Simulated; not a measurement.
Reaction (formal exchange of groups at a Ta–F bond): `[O]=[Ta]([OH])([OH])[F]` + tert-butanol → `[CH3][Ta](=[O])([OH])[OH]` + `CC(C)(O)F`

Isolated molecules relaxed with PBE0-D4/def2-TZVP; ΔE leaves out vibrations. CBS: MP2 limit from def2 TZ/QZ plus the TZ coupled-cluster correction, frozen cores. DFT in def2-TZVPP. B3LYP here is the variant with VWN-RPA as its local correlation; programs differ in this. Elements past krypton have def2 core potentials. For Ta outer-core shells are correlated without core-valence functions, which leaves a few kJ/mol of doubt a bond. One conformer a species, not always the lowest.

| level | ΔE (kJ/mol) |
| --- | --- |
| B3LYP-D4 | 168.0 |
| BHLYP-D4 | 168.0 |
| r2SCAN | 167.0 |
| B3LYP | 164.3 |
| MP2/def2-SVP | 180.9 |
| SCS-MP2/def2-TZVPP | 175.9 |
| MP2/def2-QZVPP | 178.2 |
| SCS-MP2/def2-QZVPP | 177.1 |

Problem. What does CCSD(T)/CBS give? (Estimate.)

Solution. Computed: +170.0 kJ/mol. The listed levels differ from it by -2.0, -2.0, -3.0, -5.7, 10.9, 5.9, 8.2, 7.1 kJ/mol.

Largest T1 diagnostic among the species: 0.020.

The D4 term adds +3.7 kJ/mol with B3LYP and +1.9 kJ/mol with PBE0; it sums over pairs of atoms, weighted by their polarisabilities, and B3LYP, whose exchange is more repulsive, gets the larger term. Leaving LDA and LC-ωPBE aside and taking each functional with its dispersion term where it has one, the values, not all of them listed here, spread over 7.7 kJ/mol, from PBE-D4 to revPBE-D4.

CCSD(T)/CBS has its own doubt, a few kJ/mol and more with outer-core shells, so smaller differences from it don't rank the levels.

Wall times of runs on species here (7 to 15 atoms): revPBE-D4/def2-TZVPP single point (4 runs), 2.1 to 8 s each; LC-wPBE/def2-TZVPP single point (3 runs), 2.9 to 10 s each; PBE0-D4/def2-TZVPP single point (4 runs), 2.7 to 11 s each; CCSD(T)/def2-SVP single point (4 runs), 6.5 to 38 s each; PBE0-D4/def2-TZVP relaxation (4 runs), 26 to 78 s each; CCSD(T)/def2-TZVPP single point (4 runs), 3.3 to 17 min each. They ran on 4 threads of AMD EPYC or Arm Neoverse V1. The hosts were shared with other jobs. The program was a development build.
